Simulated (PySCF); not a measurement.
Here is a job for PySCF.
```python
from pyscf import gto, scf, dft

mol = gto.Mole()
mol.atom = '''
    Si    0.021858    0.736475    0.180691
    Br   -0.199231   -1.378269    0.203804
    C    -1.573812    1.366068   -1.008538
    C    -2.781489    0.825280   -0.262103
    C     1.832673    1.098821   -0.547911
    C     2.871693    0.818648    0.346676
    H    -0.148958    1.230763    1.504232
    H    -1.451210    2.559176   -1.126617
    H    -1.382432    0.956807   -1.889279
    H    -3.109734    1.278193    0.654843
    H    -2.829582   -0.315597   -0.307861
    H    -3.708163    1.313095   -0.988075
    H     1.748353    2.365575   -0.687650
    H     1.745879    0.852468   -1.619895
    H     2.720459   -0.412414    0.420599
    H     2.721401    1.257687    1.151461
    H     3.610382    1.132424   -0.072468
'''
mol.basis = 'sto-3g'
mol.charge = 0
mol.spin = 0
mol.verbose = 3
mol.build()

mf = dft.RKS(mol)
mf.xc = 'b3lyp'
mf.kernel()
g = mf.nuc_grad_method()
grad = g.kernel()
```

Question: What does this run give for the nuclear repulsion energy, HOMO-LUMO gap, Mulliken (on the basis functions themselves) charges in atom order, number of basis functions, HOMO energy?

Answer: 
```
Item                                                                                                                                                                                                                                  Value
------------------------------------------------------------------  -----------------------------------------------------------------------------------------------------------------------------------------------------------------------
nuclear repulsion energy                                                                                                                                                                                                        525.5010 Eh
HOMO-LUMO gap                                                                                                                                                                                                                       9.73 eV
Mulliken (on the basis functions themselves) charges in atom order  Si1 0.60, Br2 -0.23, C3 -0.26, C4 -0.19, C5 -0.22, C6 -0.33, H7 -0.12, H8 0.05, H9 0.09, H10 0.08, H11 0.08, H12 0.03, H13 0.01, H14 0.07, H15 0.08, H16 0.13, H17 0.13
number of basis functions                                                                                                                                                                                                                58
HOMO energy                                                                                                                                                                                                                        -4.50 eV
```

Question: Roughly what does it cost on one core?

Answer: roughly 17 core-seconds.
